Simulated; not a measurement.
PBE exchange is replaced step by step with exact exchange (0 % is PBE, 25 % PBE0; no dispersion term), basis def2-SVP. System: Co(OMe)2 (C2H6CoO2). Charge 0, multiplicity 4. Geometry: r2SCAN-D4/def2-SVP.

Geometry of the quartet:

Cartesian coordinates in Å:
```
Co -0.007 0.022 -0.032
O 0.308 -1.331 -1.020
C 0.570 -2.441 -1.787
H 0.069 -3.343 -1.382
H 1.657 -2.658 -1.831
H 0.217 -2.306 -2.830
O -0.319 1.368 0.966
C -0.568 2.435 1.795
H -0.211 2.241 2.827
H -1.653 2.657 1.857
H -0.062 3.355 1.438
```

HOMO and LUMO are taken over both spins.

| exact exchange (%) | HOMO (eV) | LUMO (eV) | gap (eV) | ⟨S²⟩ |
| --- | --- | --- | --- | --- |
| 0 | -4.65 | -3.85 | 0.81 | 3.764 |
| 10 | -5.46 | -2.89 | 2.57 | 3.766 |
| 15 | -5.89 | -2.42 | 3.47 | 3.767 |
| 40 | -7.86 | -0.08 | 7.78 | 3.768 |

**Question.** Estimate the row for 25 %.

**Answer.** 
```json
{"exact exchange (%)": "25", "HOMO (eV)": "-6.80", "LUMO (eV)": "-1.49", "gap (eV)": "5.30", "⟨S²⟩": "3.768"}
```

Timing: 5 timed runs behind this (inputs of 11 atoms) took 8.5 to 12 s of wall time each (median 9 s), on 4 threads of AMD EPYC 9R14. Launch command: `dft run in.yaml --threads 4 --pin off --events-out ev --progress --plain --max-ram 8704MiB`. The hosts were shared, and the program was a development build.
